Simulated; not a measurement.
All-electron atom: the hassium ion Hs2+ in [Rn] 5f14 6d5 7s1. Calculated with a radial shooting solver on a logarithmic mesh with Libxc functionals: scalar-relativistic Kohn-Sham, exchange-only B88, spin-polarised, spherical densities, finite nucleus; open shells are filled with parallel spins first (spin-orbit coupling, left out, can overturn this in heavy ions); Fermi nuclear charge, rms radius 5.97 fm (estimated from 0.836 A^(1/3) + 0.57 fm).

Local quantities along the radius. ELF = 1/(1 + alpha^2) is the electron localisation function; alpha = (tau - tau_W)/tau_unif compares the Pauli kinetic energy density with that of the uniform gas (summed over spins). tau is taken from the large components.

```
   r/bohr * ELF (the largest magnitude, 1, reaches the edge; | marks zero)
0.0008641 |                                                      *
 0.001171 |                                                      *
   0.0016 |                                                      *
 0.002186 |                                                      *
 0.002986 |                                                      *
 0.004079 |                                                     *
 0.005573 |                                                    *
 0.007553 |                                              *
  0.01032 |                             *
   0.0141 |                  *
  0.01926 |                        *
  0.02631 |                                      *
  0.03594 |                                       *
  0.04871 |                        *
  0.06655 |                    *
  0.09092 |                                    *
   0.1242 |                              *
   0.1697 |                   *
   0.2318 |                                     *
   0.3142 |                            *
   0.4292 |                  *
   0.5864 |                                   *
   0.8011 |                          *
    1.094 |                          *
    1.483 |                             *
    2.026 |                            *
    2.768 |                        *
    3.782 |         *
    5.167 |*
    7.058 *
```

On this mesh the ELF has minima near r = 0.014, 0.057, 0.17, 0.37, 0.93 bohr, which separate the shells, and maxima near 0.031 (0.75), 0.11 (0.69), 0.23 (0.69), 0.59 (0.65), 1.5 (0.54).

Time and hardware: the run behind this needed 0.35 s of wall time on one thread of Arm Neoverse V2. The host was shared, so the time is rough.
